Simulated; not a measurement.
Reactions of `[CH3][Ga]([NH2])[OH]`.

Calculated with an electronic-structure code (gas phase, PBE0-D4/def2-TZVP geometries, no zero-point term in ΔE). CBS: MP2 limit from def2 TZ/QZ plus the TZ coupled-cluster correction, frozen cores. This one scheme is used for every species. Triplets are unrestricted, without spin–orbit coupling. def2 core potentials past Kr. For Ga, Sn, Ti outer-core shells are correlated without core-valence functions, which leaves a few kJ/mol of doubt a bond. Scalar relativity is left out up to krypton. One conformer a species, not always the lowest.

Problem. Order these by ΔE at CCSD(T)/CBS, lowest first. (Best estimate.)
A. `[CH3][Ga]([NH2])[OH]` + H₂O → `[NH2][Ga]([OH])[OH]` + CH₄
B. `[CH3][Ga]([NH2])[OH]` + `[F][Ti]([F])([SH])[Cl]` → `C[S][Ti]([F])([F])[Cl]` + `[NH2][GaH][OH]`
C. `[CH3][Ga]([NH2])[OH]` + H₂S → `[CH3][Ga]([NH2])[SH]` + H₂O
D. `[CH3][Ga]([NH2])[OH]` → `[CH2]` (triplet) + `[NH2][GaH][OH]`
E. `[CH3][Ga]([NH2])[OH]` + NH₃ → `[CH3][Ga]([NH2])[NH2]` + H₂O
F. `[CH3][Ga]([NH2])[OH]` + H₂O → `[CH3][Ga]([OH])[OH]` + NH₃
G. `[CH3][Ga]([NH2])[OH]` + `BC` → `C[BH][Ga]([NH2])[OH]` + CH₄
H. `[CH3][Ga]([NH2])[OH]` + `C[O][Sn]([OH])([F])[F]` → `C[O][Sn]([F])([F])[O]C` + `[NH2][GaH][OH]`

Solution. A (-58.5 kJ/mol), C (-34.5 kJ/mol), F (-20.3 kJ/mol), G (+0.6 kJ/mol), E (+22.7 kJ/mol), B (+44.9 kJ/mol), H (+102.0 kJ/mol), D (+476.1 kJ/mol).

Largest T1 diagnostic: 0.025, for `[F][Ti]([F])([SH])[Cl]`, so its coupled-cluster energy is less sure.

Wall-clock times of runs on species here (3 to 13 atoms): PBE0-D4/def2-TZVP relaxation (17 runs), 0.6 to 99 s each on 2 to 4 threads, plus one NVIDIA H100 GPU for 5 of the runs; PBE0-D4/def2-TZVP vibrational analysis (17 runs), 0.8 s to 2.5 min each on 2 to 4 threads, plus one NVIDIA H100 GPU for 5 of the runs. They ran on various AMD EPYC and Intel Xeon processors (where recorded). Some hosts and some GPUs were shared with other jobs. The program was a development build.
